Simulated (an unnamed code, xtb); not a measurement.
# Relative energy of two isomers of C3H8BN

Structure a: `C=C(C)BN`, a singlet. Structure b: `C=CB(C)N`, a singlet. Both are isolated molecules in the gas phase, relaxed with PBE-D3(BJ)/def2-SVP, each in the lowest conformer that the search found.

Energies in hartree; the thermal terms are from PBE-D3(BJ)/def2-SVP harmonic frequencies (ideal gas, rigid rotor, one conformer each, 298.15 K, 1 atm) and include the zero-point energy:

```
                              a           b
E, CCSD(T)/def2-SVP  −198.030773  −198.041726
    E, MP2/def2-SVP  −197.949363  −197.960211
  E, MP2/def2-TZVPP  −198.317604  −198.329358
  zero-point energy     0.107495     0.107670
       H(298 K) − E     0.114995     0.115478
       G(298 K) − E     0.078169     0.077847
```

Correct the CCSD(T) difference for the basis set by the MP2 change, then work out ΔE, ΔE₀, ΔH and ΔG for a → b in kJ/mol (1 Eh = 2625.50 kJ/mol) and the equilibrium ratio [b]/[a].

1. Differences b − a: CCSD(T) −0.010953, MP2 in the small set −0.010848, MP2 in the large set −0.011754 Eh.
2. ΔE = −0.010953 + (−0.011754 − (−0.010848)) = −0.011859 Eh = −31.14 kJ/mol.
3. ΔE₀ = ΔE + ΔZPE = −0.011859 + (+0.000175) Eh = −30.68 kJ/mol.
4. ΔH = ΔE + (+0.000483) Eh = −29.87 kJ/mol.
5. ΔG = ΔE + (−0.000322) Eh = −31.98 kJ/mol, so ΔS = (ΔH − ΔG)/T = +7.1 J/(mol K).
6. kT = 0.9442 mEh, so K = [b]/[a] = exp(−ΔG/kT) = exp(+12.90) ≈ 4.0 × 10^5.

Structure b is favoured at this temperature. An error of 4 kJ/mol in ΔG would change K by a factor of 5. GFN2-xTB gave ΔE the other sign. Mirror images and further conformers aren't counted.

As drawn, b has 1 C–B, 1 C–H in place of 1 C–C, 1 B–H.

Other levels gave ΔE = +25.6 (GFN2-xTB); −27.1 (HF/STO-3G, GFN2-xTB geometries); −34.6 (r2SCAN-D4/def2-SVP, GFN2-xTB geometries); −30.0 (PBE-D3(BJ)/def2-SVP); −32.6 (HF/def2-SVP); −28.5 (MP2/def2-SVP); −28.8 (CCSD(T)/def2-SVP) kJ/mol. The correlated steps freeze 5 core orbitals. Programs: unnamed code, xtb 6.7.1.

Wall time of the runs with 13 atoms in the input: unnamed code (12 runs), 0.29 s to 2.2 min each. They ran on 2 threads of Intel Xeon at 2.7 GHz. Each time covers all that its run computed. The hosts were shared with other jobs. The unnamed code was a development build.
